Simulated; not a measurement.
Q: The francium ion Fr+, [Rn]. Calculated with a radial shooting solver on a logarithmic mesh with Libxc functionals: non-relativistic Kohn-Sham, exchange-only B88, spin-polarised, spherical densities, point nucleus. Every spin shell is full or empty, so the densities are truly spherical. Functionals are evaluated on that one density, not self-consistently. Rank these orbital-free kinetic functionals by their error against the exact value of the orbitals, and give that value: Thomas-Fermi, von Weizsacker, TF + vW/9, revAPBEK, Thakkar, Pearson, LKT, DePristo-Kress, Ernzerhof.

A: Exact: 22475.8 hartree. From best to worst, with 100 (|E| - |E exact|)/|E exact| (equal figures are ties): DePristo-Kress -0.19, revAPBEK +0.19, Ernzerhof -0.45, TF + vW/9 -0.65, Thakkar -0.79, Pearson -0.80, Thomas-Fermi -4.48, LKT +15.43, von Weizsacker -65.59.

The run behind this took 0.25 s on one thread (processor not recorded).
